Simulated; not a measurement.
A set of 12 reactions (bond dissociation), with CCSD(T)/CBS values in kJ/mol:

```tsv
reaction	ΔE
`CO[SiH2]S` → `[SH]`• + `CO[SiH2]`•	399.0
`CO[SiH](C#N)OC` → `C[O]`• + `CO[SiH]C#N`•	520.7
`C[SiH](F)[SeH]` → `[SeH]`• + `C[SiH]F`•	376.8
`O[Si@@H](Cl)[Si@@H](O)Cl` → 2 `O[SiH]Cl`•	335.8
`COB(N)OC` → `CO[B]N`• + `C[O]`•	581.2
`[GaH2][CH2][GeH3]` → `[CH2][GeH3]`• + `[GaH2]`•	355.3
`CB(Cl)CN` → `C[B]Cl`• + `[CH2]N`•	409.0
`C[CH](C)[AlH][NH2]` → `[NH2][AlH]`• + `C[CH]C`•	322.7
`[F][In]([SH])[Br]` → F• + `[SH][In][Br]`•	464.9
`[Cl][Al]([Cl])[I]` → `[Cl][Al][Cl]`• + I•	381.3
`F[Si](F)(F)F` → F• + `F[Si](F)F`•	703.9
`F[SiH2][SbH2]` → `[SbH2]`• + `F[SiH2]`•	269.0
```

Computed with an electronic-structure code on PBE0-D4/def2-TZVP structures; ΔE is electronic, products minus reactants. CBS: MP2 limit from def2 TZ/QZ plus the TZ coupled-cluster correction, frozen cores. This one scheme is used for every species, atoms too. Functionals use def2-TZVPP. B3LYP here is the variant with VWN-RPA as its local correlation; programs differ in this. Open shells (•) are unrestricted, without spin–orbit coupling. Spin–orbit coupling would lower the free atoms: a little for F; strongly for I. Elements past krypton have def2 core potentials. For Br, Ga, Ge, I, In, Sb, Se outer-core shells are correlated without core-valence functions, so the limit isn't a true one: a few kJ/mol of doubt a bond, and 10 to 20 or more in all where bonds break to atoms. Scalar relativity is left out up to krypton. Each species was taken in one conformer, which may not be the lowest.

(1) Give the mean, mean absolute and largest difference (level minus CCSD(T)/CBS, kJ/mol) for: PBE-D4, r2SCAN-D4, PBE0-D4, B3LYP-D4, ωB97X-V, ωB97M-V, B2PLYP, PBE, HF/def2-TZVPP, MP2/def2-TZVPP, CCSD(T)/def2-TZVPP, SCS-MP2/def2-QZVPP, HF/CBS(def2), CCSD/CBS(def2). (Estimate.)

The largest T1 diagnostic in the set is 0.019, for `CO[SiH]C#N`• (customary mark 0.045).

CCSD(T)/CBS is a level of theory with its own doubt, and the functionals carry their triple-zeta basis error, so these figures describe this set and don't rank the functionals.

## Answers

(1) The program gave:
```csv
level,mean,mean absolute,largest
PBE-D4,-25.5,25.5,-54.7
r2SCAN-D4,-32.7,32.7,-50.4
PBE0-D4,-25.3,25.3,-43.9
B3LYP-D4,-30.7,30.7,-43.0
ωB97X-V,-9.3,9.3,-20.2
ωB97M-V,-7.8,9.1,-18.6
B2PLYP,-25.9,25.9,-31.0
PBE,-33.2,33.2,-63.1
HF/def2-TZVPP,-129.9,129.9,-174.1
MP2/def2-TZVPP,5.1,9.3,29.6
CCSD(T)/def2-TZVPP,-15.0,15.0,-23.9
SCS-MP2/def2-QZVPP,6.2,7.9,29.2
HF/CBS(def2),-130.0,130.0,-169.9
CCSD/CBS(def2),-8.9,8.9,-11.5
```

Wall-clock times of runs on species here (2 to 15 atoms): PBE-D4/def2-TZVPP single point (31 runs), 0.55 to 7 s each on 2 to 8 threads, plus one NVIDIA H100 GPU for 3 of the runs; wB97X-V/def2-TZVPP single point (31 runs), 1.3 to 15 s each on 2 to 8 threads, plus one NVIDIA H100 GPU for 3 of the runs; MP2/def2-QZVPP single point (24 runs), 3.1 to 27 s each on 2 to 8 threads, plus one NVIDIA H100 GPU for 4 of the runs; PBE0-D4/def2-TZVP vibrational analysis (27 runs), 2.1 s to 4.1 min each on 2 to 8 threads, plus one NVIDIA H100 GPU for 3 of the runs. They ran on various AMD EPYC and Arm Neoverse processors (where recorded). Some hosts and some GPUs were shared, so the times are rough. The program was a development build.
